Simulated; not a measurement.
Species: Bk+. Configuration: [Hg] 5f10 6p5 7s1 (not the ground configuration). Method: Dirac Kohn-Sham, PBE, spin-unpolarised, spherical densities, point nucleus; open shells are shared between the two j in proportion to 2j + 1; computed with a radial shooting solver on a logarithmic mesh with Libxc functionals.

Unscreened Slater integrals over Kohn-Sham orbitals (hartree). Large and small components are both included. Empty in this configuration: 6d3/2.

| integral | value |
|---|---|
| F0(5f7/2,5f7/2) | 0.71214 |
| F2(5f7/2,5f7/2) | 0.34240 |
| F4(5f7/2,5f7/2) | 0.22029 |
| F6(5f7/2,5f7/2) | 0.16063 |
| F0(5f7/2,7s1/2) | 0.31233 |
| G3(5f7/2,7s1/2) | 0.021842 |
| F0(5f7/2,5f5/2) | 0.72630 |
| F2(5f7/2,5f5/2) | 0.35019 |
| F4(5f7/2,5f5/2) | 0.22561 |
| G2(5f7/2,5f5/2) | 0.34968 |
| G4(5f7/2,5f5/2) | 0.22535 |
| G6(5f7/2,5f5/2) | 0.16444 |
| F0(5f7/2,6p3/2) | 0.56999 |
| F2(5f7/2,6p3/2) | 0.24797 |
| G2(5f7/2,6p3/2) | 0.16852 |
| G4(5f7/2,6p3/2) | 0.12209 |
| F0(5f7/2,6d3/2) | 0.38966 |
| F2(5f7/2,6d3/2) | 0.12137 |
| G3(5f7/2,6d3/2) | 0.056611 |
| G5(5f7/2,6d3/2) | 0.041310 |
| F0(7s1/2,7s1/2) | 0.24846 |
| F0(7s1/2,5f5/2) | 0.31360 |
| G3(7s1/2,5f5/2) | 0.019800 |
| F0(7s1/2,6p3/2) | 0.30277 |
| G1(7s1/2,6p3/2) | 0.039003 |
| F0(7s1/2,6d3/2) | 0.27004 |
| G2(7s1/2,6d3/2) | 0.10978 |
| F0(5f5/2,5f5/2) | 0.74115 |
| F2(5f5/2,5f5/2) | 0.35874 |
| F4(5f5/2,5f5/2) | 0.23153 |
| F0(5f5/2,6p3/2) | 0.57691 |
| F2(5f5/2,6p3/2) | 0.24671 |
| G2(5f5/2,6p3/2) | 0.16187 |
| G4(5f5/2,6p3/2) | 0.11820 |
| F0(5f5/2,6d3/2) | 0.39206 |
| F2(5f5/2,6d3/2) | 0.11788 |
| G1(5f5/2,6d3/2) | 0.074260 |
| G3(5f5/2,6d3/2) | 0.052221 |
| F0(6p3/2,6p3/2) | 0.50877 |
| F2(6p3/2,6p3/2) | 0.27676 |
| F0(6p3/2,6d3/2) | 0.37224 |
| F2(6p3/2,6d3/2) | 0.16853 |
| G1(6p3/2,6d3/2) | 0.18686 |
| G3(6p3/2,6d3/2) | 0.11488 |
| F0(6d3/2,6d3/2) | 0.30872 |
| F2(6d3/2,6d3/2) | 0.15734 |

Time and hardware: the run behind this took 0.33 s (wall time) on one thread (processor not recorded).
